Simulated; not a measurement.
Isomers

Structures of CH3BSSi, closed shell, relaxed at PBE0-D4/def2-TZVP (vibrations not checked; lower isomers may exist, and structures with a doubtful reference or unclear bonds are left out). Program: an electronic-structure code. Basis: def2-TZVPP. Cores are frozen in the correlated methods. B3LYP uses VWN-RPA correlation.

Q: Rank them by CCSD(T) energy, lowest first, and give each one's height above the lowest. Links in brackets join atoms within 1.22 times the sum of their covalent radii (1.1 for two metals). (Judge from chemistry; the value comes from the calculation.)
A.
CH₃BSSi ([CH]1[BH]2[S][SiH]12)
```
7
angstrom
B -0.8192 -0.0228 -0.8963
C -1.4537 0.0705 0.4588
Si 0.1533 -0.0084 1.0495
S 1.0400 -0.5828 -0.7253
H -1.2049 0.2777 -1.9828
H 0.8973 0.4275 2.2632
H -2.4326 0.3947 0.7718
```
B.
CH₃BSSi ([CH2][Si]1[BH][S]1)
```
7
angstrom
C -0.9865 1.3846 -0.1909
Si 0.0139 0.0363 0.0355
B 1.2450 -1.3461 0.4741
S 0.2168 -1.8945 -0.8826
H -1.7584 1.4217 -0.9481
H -0.8610 2.2547 0.4416
H 2.1302 -1.8567 1.0705
```
C.
CH₃BSSi ([SH][C]1[BH][SiH]1)
```
7
angstrom
B -0.1293 1.0575 -0.2654
Si 1.1173 1.3655 1.0857
C 0.7040 -0.0898 0.2160
S 0.9363 -1.7528 -0.0684
H -0.9824 1.3695 -1.0270
H 2.0998 1.6534 2.1648
H 0.0234 -1.9323 -1.0435
```
D.
CH₃BSSi ([SiH2][C][B][SH])
```
7
angstrom
Si -0.7479 1.5815 0.5617
C 0.0117 0.1395 0.1815
B 0.6260 -1.0268 -0.1363
S 1.4689 -2.5243 -0.4581
H -1.7497 2.2483 -0.3029
H -0.5023 2.3491 1.8050
H 0.8932 -2.7673 -1.6510
```

A: By the calculation: A (0.0 kJ/mol), B (83.5 kJ/mol), D (157.3 kJ/mol), C (196.9 kJ/mol). Heights count from the lowest.

Q: Do PBE-D4, r2SCAN-D4, PBE0-D4, B3LYP-D4, wB97M-V, HF, MP2 give the same order? (A judgement: the text doesn't fix the answer.)

A: By the calculation: All do.

The T1 diagnostic stays at or below 0.018.

For scale, one of the runs: CCSD(T)/def2-TZVPP, 188 basis functions, launched by `dft run in.yaml --threads 2 --pin off --events-out ev --progress --plain --max-ram 4352MiB`. The run took 40 s on 2 CPU threads of an Arm Neoverse V1 (shared host), with 1.8 GiB of host memory at its peak.
